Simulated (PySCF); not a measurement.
In2(mu-NH2)2(Me)4 (C4H16In2N2), SMILES [CH3][In]([NH2])[CH3].[In]([NH2])([CH3])[CH3] (of the two monomers; the molecule is their bridged dimer), neutral, multiplicity 1.

The structure is a stationary point at B3LYP-D3(BJ)/def2-SVP. The isomer is the one that the SMILES or the coordinates give; other isomers of the formula were not compared. The def2 effective core potentials stand for the cores of In; spin–orbit coupling is left out. One conformer was computed; it need not be the lowest.

Method: TDA-LC-ωPBE/def2-SVP run with PySCF 2.14.0.

Vertical excitations. Isolated molecule, no solvent. State labels are in the subgroup Cs.

```tsv
state	symmetry	energy (eV)	λ (nm)	f	main pairs
S1	A"	6.78	183	0.000	HOMO→LUMO 82 %
S2	A'	7.26	171	0.000	HOMO−1→LUMO 78 %, HOMO−2→LUMO+5 19 %
S3	A"	7.27	170	0.000	HOMO−2→LUMO 77 %, HOMO−1→LUMO+5 19 %
S4	A"	7.31	170	0.572	HOMO→LUMO+1 65 %, HOMO−3→LUMO 18 %
S5	A"	7.62	163	0.000	HOMO−2→LUMO+1 49 %, HOMO−1→LUMO+2 37 %
S6	A'	7.72	161	0.888	HOMO−1→LUMO+1 51 %, HOMO−2→LUMO+2 37 %
T1	A"	6.32	196	0	HOMO−2→LUMO+1 45 %, HOMO−1→LUMO+2 31 %
T2	A'	6.33	196	0	HOMO−1→LUMO+1 45 %, HOMO−2→LUMO+2 31 %
```
Triplets are in the Tamm–Dancoff approximation.
